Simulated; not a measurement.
Species: the dubnium ion Db88+. Configuration: [Ne] 3s2 3p5. All-electron calculation, scalar-relativistic Kohn-Sham, PBE, spin-polarised, spherical densities, point nucleus; open shells are filled with parallel spins first (spin-orbit coupling, left out, can overturn this in heavy ions). Program: a radial shooting solver on a logarithmic mesh with Libxc functionals.

Unscreened Slater integrals over Kohn-Sham orbitals (cm^-1). They are taken over the spin-up orbitals. Empty in this configuration: 3d.

\begin{tabular}{lr}
integral & value \\ \hline
F0(3p,3p) & 1658000 \\
F2(3p,3p) & 819840 \\
F0(3p,3s) & 1690700 \\
G1(3p,3s) & 1095600 \\
F0(3p,2p) & 2201400 \\
F2(3p,2p) & 571910 \\
G0(3p,2p) & 235310 \\
G2(3p,2p) & 259830 \\
F0(3p,3d) & 1724900 \\
F2(3p,3d) & 825680 \\
G1(3p,3d) & 875200 \\
G3(3p,3d) & 589100 \\
F0(3s,3s) & 1730200 \\
F0(3s,2p) & 2247000 \\
G1(3s,2p) & 247730 \\
F0(3s,3d) & 1769800 \\
G2(3s,3d) & 754120 \\
F0(2p,2p) & 4476200 \\
F2(2p,2p) & 2089700 \\
F0(2p,3d) & 2331400 \\
F2(2p,3d) & 713380 \\
G1(2p,3d) & 680860 \\
G3(2p,3d) & 391590 \\
F0(3d,3d) & 1848600 \\
F2(3d,3d) & 959120 \\
F4(3d,3d) & 621440 \\
\end{tabular}

Derived for the open shells (J is the average intra-shell exchange parameter used in DFT+U). 3p: J = F2/5 = 164000 cm^-1.

Time and hardware: the run behind this needed 0.11 s on one thread (processor not recorded).
